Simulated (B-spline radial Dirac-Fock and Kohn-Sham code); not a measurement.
Form factor and incoherent scattering function of Sg⁷⁸⁺

System: seaborgium as Sg⁷⁸⁺, [Ar] 3d10 (predicted ground configuration).

The run's input, task.json:

```json
{"items": [{
  "Z": 106,
  "q": 78,
  "cfg": [[1, 0, 2], [2, 0, 2], [2, 1, 6], [3, 0, 2], [3, 1, 6], [3, 2, 10]],
  "A": 269,
  "rrms": 5.9666,
  "do": ["scatter"],
  "s": [0.0, 0.05, 0.1, 0.15, 0.2, 0.25, 0.3, 0.35, 0.4, 0.45, 0.5, 0.6, 0.7, 0.8, 0.9, 1.0, 1.1, 1.2, 1.4, 1.6, 1.8, 2.0, 2.5, 3.0, 3.5, 4.0, 5.0, 6.0],
  "pz": [0, 0.1, 0.14, 0.21, 0.3, 0.42, 0.61, 0.87, 1.3, 1.8, 2.6, 3.7, 5.3, 7.6, 11.0, 16.0, 23.0, 32.0, 46.0, 66.0, 95.0],
  "hv_scatter": [1000, 2000, 8047.8, 17479.3, 30000, 50000, 500000, 1000000]
}]}
```

Run with: `python xray_run.py task.json out`

Level of theory: configuration-average Dirac-Fock orbitals; a radial atomic solver. f₀ is the Fourier transform of the spherical electron density, S the Waller-Hartree incoherent function, and s = sin θ/λ. The electron scattering factor follows from the Mott-Bethe formula f_e = 0.023934 Å⁻¹·(Z − f₀)/s².

```
s (Å⁻¹)      f₀       S  f_e (Å)
      0  28.000   0.000        –
   0.05  27.995   0.005  746.793
    0.1  27.978   0.019  186.738
   0.15  27.951   0.042   83.024
    0.2  27.912   0.075   46.724
   0.25  27.863   0.117   29.922
    0.3  27.804   0.168   20.795
   0.35  27.733   0.229   15.292
    0.4  27.652   0.298   11.720
   0.45  27.561   0.376    9.271
    0.5  27.459   0.463    7.519
    0.6  27.225   0.661    5.237
    0.7  26.953   0.891    3.861
    0.8  26.643   1.152    2.968
    0.9  26.297   1.440    2.355
      1  25.919   1.755    1.917
    1.1  25.509   2.093    1.592
    1.2  25.070   2.452    1.345
    1.4  24.116   3.224    1.000
    1.6  23.078   4.051    0.775
    1.8  21.976   4.913    0.621
      2  20.833   5.794    0.510
    2.5  17.924   7.985    0.337
      3  15.151  10.041    0.242
    3.5  12.703  11.890    0.182
      4  10.671  13.525    0.143
      5   7.854  16.241    0.094
      6   6.300  18.376    0.066
```

f₀ starts at the number of electrons, 28, and has fallen to half at s ≈ 3.24 Å⁻¹. The sum of ⟨r²⟩ over the electrons is 0.2976 bohr². For an ion f_e diverges as s goes to zero, because of the net charge.

Values without a named source are computed, but for edge energies of neutral atoms, which are taken from tables.
